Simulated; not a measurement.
The numbers below are computed, except where a source is named.
Ionisation ladder of samarium, from Sm12+ to Sm19+. Each ion is in the ground configuration listed by NIST, and IE = E(next ion) - E(this ion). Level of theory: scalar-relativistic Kohn-Sham, r2SCAN, spin-unpolarised, spherical densities, finite nucleus; meta-GGA in the generalised Kohn-Sham scheme; Fermi nuclear charge, rms radius 5.0819 fm (a radial shooting solver on a logarithmic mesh with Libxc functionals).

species      configuration  E (hartree)  IE, Delta-SCF (eV)  -e(HOMO) (eV)  HOMO  <r> HOMO (bohr)  IE, NIST (eV)       kind  error (eV)
Sm12+    [Kr] 4d10 4f2 5s2  -10386.9473              227.45         212.47    4f            0.711            237     theory        -9.5
Sm13+    [Kr] 4d10 4f1 5s2  -10378.5886              256.18         242.63    4f            0.689            257     theory        -0.8
Sm14+    [Kr] 4d10 4f1 5s1  -10369.1742              274.37         265.39    5s             1.14            276     theory        -1.6
Sm15+        [Kr] 4d10 4f1  -10359.0914              305.17         288.82    4f            0.671          306.5  semi-emp.        -1.3
Sm16+            [Kr] 4d10  -10347.8765              478.06         460.79    4d            0.621            474     theory        +4.1
Sm17+             [Kr] 4d9  -10330.3082              513.42         495.83    4d            0.613            506     theory        +7.4
Sm18+             [Kr] 4d8  -10311.4402              549.43         531.54    4d            0.606            543     theory        +6.4
Sm19+             [Kr] 4d7  -10291.2489              586.07         567.88    4d            0.599            581     theory        +5.1

Reference values: NIST Atomic Spectra Database (exp. = measured, semi-emp. = semi-empirical, theory = theoretical value adopted there). The ionisation energy per charge of the ion left behind rises most, in proportion, at Sm16+ ([Kr] 4d10), from 19.073 to 28.121 eV. Spin polarisation and multiplet splitting are left out, so open shells lie too high by an amount that depends on their filling. Spin-orbit splitting is averaged out at the scalar-relativistic level.

Beside tabulated values, note that spin-unpolarised runs miss the spin-polarisation part of the exchange energy of open shells.

Timing: 9 timed runs behind this needed 0.11 to 5.2 s of wall time each (median 0.12 s), on one thread (processor not recorded).
